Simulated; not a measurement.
Results of a calculation; reference values are marked as such.
Pa3+, configuration [Rn] 5f2.

Level of theory: Dirac Kohn-Sham, PBE, spin-unpolarised, spherical densities, point nucleus; open shells fill j = l - 1/2 first (a radial shooting solver on a logarithmic mesh with Libxc functionals).

Energy parts (eV):
| part | energy |
|---|---|
| total | -742890.03 |
| kinetic | 906371.45 |
| electron-nucleus | -1912226.09 |
| Hartree | 275714.80 |
| exchange-correlation | -12750.18 |

Orbitals (lengths in bohr, moments of r in powers of bohr; r(90%) holds 90 % of the orbital's charge):
[
 {"orbital": "1s1/2", "occ.": "2", "eigenvalue (eV)": "-112816.0", "<r^4>": "2.070e-07", "<1/r>": "120.7", "r(90%)": "0.0256", "small-component weight": "1.24e-01"},
 {"orbital": "2s1/2", "occ.": "2", "eigenvalue (eV)": "-20998.51", "<r^4>": "0.00002827", "<1/r>": "30.41", "r(90%)": "0.0908", "small-component weight": "2.93e-02"},
 {"orbital": "2p1/2", "occ.": "2", "eigenvalue (eV)": "-20236.28", "<r^4>": "0.00001625", "<1/r>": "30.30", "r(90%)": "0.0788", "small-component weight": "2.94e-02"},
 {"orbital": "2p3/2", "occ.": "4", "eigenvalue (eV)": "-16608.67", "<r^4>": "0.00003017", "<1/r>": "22.50", "r(90%)": "0.0922", "small-component weight": "2.49e-02"},
 {"orbital": "3s1/2", "occ.": "2", "eigenvalue (eV)": "-5296.019", "<r^4>": "0.001007", "<1/r>": "11.07", "r(90%)": "0.221", "small-component weight": "1.00e-02"},
 {"orbital": "3p1/2", "occ.": "2", "eigenvalue (eV)": "-4950.912", "<r^4>": "0.0008569", "<1/r>": "10.96", "r(90%)": "0.213", "small-component weight": "9.97e-03"},
 {"orbital": "3p3/2", "occ.": "4", "eigenvalue (eV)": "-4117.486", "<r^4>": "0.001346", "<1/r>": "8.902", "r(90%)": "0.238", "small-component weight": "8.66e-03"},
 {"orbital": "3d3/2", "occ.": "4", "eigenvalue (eV)": "-3571.104", "<r^4>": "0.0008547", "<1/r>": "8.805", "r(90%)": "0.213", "small-component weight": "8.56e-03"},
 {"orbital": "3d5/2", "occ.": "6", "eigenvalue (eV)": "-3401.141", "<r^4>": "0.0009731", "<1/r>": "8.386", "r(90%)": "0.220", "small-component weight": "8.23e-03"},
 {"orbital": "4s1/2", "occ.": "2", "eigenvalue (eV)": "-1355.416", "<r^4>": "0.02059", "<1/r>": "4.739", "r(90%)": "0.466", "small-component weight": "3.62e-03"},
 {"orbital": "4p1/2", "occ.": "2", "eigenvalue (eV)": "-1200.686", "<r^4>": "0.02107", "<1/r>": "4.624", "r(90%)": "0.470", "small-component weight": "3.51e-03"},
 {"orbital": "4p3/2", "occ.": "4", "eigenvalue (eV)": "-984.6581", "<r^4>": "0.03182", "<1/r>": "3.916", "r(90%)": "0.521", "small-component weight": "3.01e-03"},
 {"orbital": "4d3/2", "occ.": "4", "eigenvalue (eV)": "-738.2426", "<r^4>": "0.03371", "<1/r>": "3.735", "r(90%)": "0.531", "small-component weight": "2.80e-03"},
 {"orbital": "4d5/2", "occ.": "6", "eigenvalue (eV)": "-698.4189", "<r^4>": "0.03781", "<1/r>": "3.588", "r(90%)": "0.546", "small-component weight": "2.68e-03"},
 {"orbital": "4f5/2", "occ.": "6", "eigenvalue (eV)": "-374.9200", "<r^4>": "0.04149", "<1/r>": "3.315", "r(90%)": "0.559", "small-component weight": "2.34e-03"},
 {"orbital": "4f7/2", "occ.": "8", "eigenvalue (eV)": "-364.6553", "<r^4>": "0.04389", "<1/r>": "3.260", "r(90%)": "0.567", "small-component weight": "2.29e-03"},
 {"orbital": "5s1/2", "occ.": "2", "eigenvalue (eV)": "-315.2307", "<r^4>": "0.3813", "<1/r>": "2.090", "r(90%)": "0.964", "small-component weight": "1.14e-03"},
 {"orbital": "5p1/2", "occ.": "2", "eigenvalue (eV)": "-255.8648", "<r^4>": "0.4630", "<1/r>": "1.976", "r(90%)": "1.01", "small-component weight": "1.05e-03"},
 {"orbital": "5p3/2", "occ.": "4", "eigenvalue (eV)": "-205.6368", "<r^4>": "0.7066", "<1/r>": "1.716", "r(90%)": "1.13", "small-component weight": "8.81e-04"},
 {"orbital": "5d3/2", "occ.": "4", "eigenvalue (eV)": "-119.0483", "<r^4>": "1.239", "<1/r>": "1.491", "r(90%)": "1.30", "small-component weight": "6.91e-04"},
 {"orbital": "5d5/2", "occ.": "6", "eigenvalue (eV)": "-111.6496", "<r^4>": "1.407", "<1/r>": "1.436", "r(90%)": "1.34", "small-component weight": "6.54e-04"},
 {"orbital": "6s1/2", "occ.": "2", "eigenvalue (eV)": "-67.4713", "<r^4>": "9.106", "<1/r>": "0.8819", "r(90%)": "2.13", "small-component weight": "2.77e-04"},
 {"orbital": "6p1/2", "occ.": "2", "eigenvalue (eV)": "-50.3961", "<r^4>": "14.43", "<1/r>": "0.7829", "r(90%)": "2.40", "small-component weight": "2.23e-04"},
 {"orbital": "6p3/2", "occ.": "4", "eigenvalue (eV)": "-41.9693", "<r^4>": "23.11", "<1/r>": "0.6815", "r(90%)": "2.70", "small-component weight": "1.77e-04"},
 {"orbital": "5f5/2", "occ.": "2", "eigenvalue (eV)": "-24.3885", "<r^4>": "14.22", "<1/r>": "0.8966", "r(90%)": "2.38", "small-component weight": "2.76e-04"},
 {"orbital": "5f7/2", "occ.": "0", "eigenvalue (eV)": "-23.6400", "<r^4>": "15.71", "<1/r>": "0.8752", "r(90%)": "2.44", "small-component weight": "2.64e-04"},
 {"orbital": "6d3/2", "occ.": "0", "eigenvalue (eV)": "-22.2796", "<r^4>": "83.84", "<1/r>": "0.4934", "r(90%)": "3.75", "small-component weight": "9.46e-05"},
 {"orbital": "6d5/2", "occ.": "0", "eigenvalue (eV)": "-21.5094", "<r^4>": "94.56", "<1/r>": "0.4768", "r(90%)": "3.87", "small-component weight": "8.91e-05"},
 {"orbital": "7s1/2", "occ.": "0", "eigenvalue (eV)": "-21.3564", "<r^4>": "213.0", "<1/r>": "0.3815", "r(90%)": "4.69", "small-component weight": "6.37e-05"}
]

The highest occupied level is 5f5/2 at -24.389 eV. Summed over all electrons, <r^2> = 52.22 bohr^2, which gives a Langevin (diamagnetic) susceptibility term of -41.4 x 10^-6 cm^3/mol.

Run time: the calculation behind this needed 0.22 s of wall time on one thread (processor not recorded).
